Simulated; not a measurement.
All-electron atom: Bk3+ in [Rn] 5f8.

All-electron calculation, Dirac Kohn-Sham, PBEsol, spin-unpolarised, spherical densities, finite nucleus; open shells fill j = l - 1/2 first; Fermi nuclear charge, rms radius 5.82 fm (estimated from 0.836 A^(1/3) + 0.57 fm). Program: a radial shooting solver on a logarithmic mesh with Libxc functionals.

Energy parts (eV):
total: -875934.92
kinetic: 1104314.48
electron-nucleus: -2287814.87
Hartree: 321719.70
exchange-correlation: -14154.24

Orbitals (lengths in bohr, moments of r in powers of bohr; r(max) is where P^2 peaks):
orbital  occ.  eigenvalue (eV)      <r>    r(max)  small-component weight
1s1/2       2        -131686.2  0.01261  0.007364                1.44e-01
2s1/2       2        -25125.37  0.05204   0.04473                3.43e-02
2p1/2       2        -24308.14  0.04177   0.03138                3.46e-02
2p3/2       4        -19314.65  0.05271   0.04099                2.86e-02
3s1/2       2        -6469.542   0.1358    0.1266                1.19e-02
3p1/2       2        -6088.857   0.1271    0.1167                1.19e-02
3p3/2       4        -4922.468   0.1467    0.1357                1.01e-02
3d3/2       4        -4317.603   0.1261    0.1038                9.99e-03
3d5/2       6        -4088.312   0.1318    0.1088                9.56e-03
4s1/2       2        -1718.326   0.2937    0.2810                4.40e-03
4p1/2       2        -1542.443   0.2910    0.2762                4.31e-03
4p3/2       4        -1230.175   0.3289    0.3124                3.62e-03
4d3/2       4        -950.2143   0.3234    0.2993                3.41e-03
4d5/2       6        -893.8768   0.3345    0.3095                3.25e-03
4f5/2       6        -525.0130   0.3190    0.2598                2.91e-03
4f7/2       8        -509.6833   0.3243    0.2642                2.84e-03
5s1/2       2        -411.5643   0.6019    0.5755                1.49e-03
5p1/2       2        -340.1965   0.6217    0.5885                1.39e-03
5p3/2       4        -261.4422   0.7019    0.6616                1.14e-03
5d3/2       4        -156.5032   0.7731    0.7049                9.35e-04
5d5/2       6        -144.7590   0.8009    0.7282                8.79e-04
5f5/2       6         -32.1729    1.151    0.8841                4.55e-04
5f7/2       2         -30.6042    1.183    0.9019                4.34e-04
6s1/2       2         -81.6975    1.318     1.210                3.67e-04
6p1/2       2         -60.3480    1.458     1.310                2.98e-04
6p3/2       4         -47.3493    1.691     1.510                2.21e-04
6d3/2       0         -23.7410    2.320     1.968                1.12e-04
6d5/2       0         -22.7004    2.415     2.051                1.03e-04
7s1/2       0         -23.3433    3.048     2.808                7.43e-05

The highest occupied level is 5f7/2 at -30.604 eV. The electron density at the nucleus is 9.439e+06 e/bohr^3.

Run on one thread of a shared host, so times are rough (Arm Neoverse V2): 0.21 s of CPU time, 0.21 s wall, 15 iterations on 2297 mesh points.
